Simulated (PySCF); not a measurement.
Al(Me)(OH)2(SH2) (CH7AlO2S), SMILES S.[CH3][Al]([OH])[OH] (of its parts, which are bonded in the computed structure), neutral, multiplicity 1. Atoms are numbered in the order given.

```xyz
12

Al     0.5437     0.4335     0.0812
C      1.7326     0.0118    -1.4029
H      1.9704    -1.0657    -1.4225
H      2.6953     0.5468    -1.3225
H      1.3018     0.2692    -2.3855
O      0.7400    -0.3883     1.6031
H      0.7791     0.1065     2.4272
O     -0.2999     1.9304     0.2476
H     -0.2784     2.6376    -0.4020
S     -1.5071    -1.1803    -0.3364
H     -1.0298    -1.4559     0.9104
H     -2.3101    -0.1970     0.1322
```
Charge 0, spin multiplicity 1.

Geometry: r2SCAN-D4/def2-SVP. The structure was generated by enumeration; whether it is a known compound was not checked. Other conformers were not sampled.

Method: TDDFT-PBE0/def2-SVPD run with PySCF 2.14.0.

Vertical excitations. The molecule is in vacuum.

| state | energy (eV) | λ (nm) | f | main pairs |
|---|---|---|---|---|
| S1 | 6.34 | 196 | 0.056 | HOMO→LUMO 61 %, HOMO→LUMO+1 31 % |
| S2 | 6.40 | 194 | 0.042 | HOMO→LUMO+1 56 %, HOMO→LUMO 36 % |
| S3 | 6.91 | 179 | 0.046 | HOMO−1→LUMO 89 % |
| S4 | 7.05 | 176 | 0.016 | HOMO−2→LUMO 81 % |
| S5 | 7.16 | 173 | 0.003 | HOMO−1→LUMO+1 79 % |
| S6 | 7.27 | 170 | 0.015 | HOMO→LUMO+2 79 % |
| S7 | 7.44 | 167 | 0.002 | HOMO−2→LUMO+1 85 % |
| S8 | 7.64 | 162 | 0.041 | HOMO→LUMO+3 44 %, HOMO→LUMO+4 21 %, HOMO−1→LUMO+2 11 % |
| S9 | 7.73 | 160 | 0.078 | HOMO−3→LUMO 42 %, HOMO→LUMO+3 26 %, HOMO→LUMO+4 11 %, HOMO→LUMO+5 6 % |
| S10 | 7.74 | 160 | 0.047 | HOMO−3→LUMO 39 %, HOMO→LUMO+4 28 %, HOMO→LUMO+3 14 % |
| T1 | 6.03 | 206 | 0 | HOMO→LUMO+1 44 %, HOMO→LUMO 31 %, HOMO−1→LUMO+1 10 % |
| T2 | 6.13 | 202 | 0 | HOMO→LUMO 60 %, HOMO→LUMO+1 28 % |
| T3 | 6.62 | 187 | 0 | HOMO−1→LUMO 60 %, HOMO→LUMO+2 23 % |
| T4 | 6.79 | 183 | 0 | HOMO−2→LUMO 46 %, HOMO→LUMO+2 15 %, HOMO−1→LUMO 10 % |
Triplets are in the Tamm–Dancoff approximation, which puts them higher than full response would, so one can lie above its singlet here.
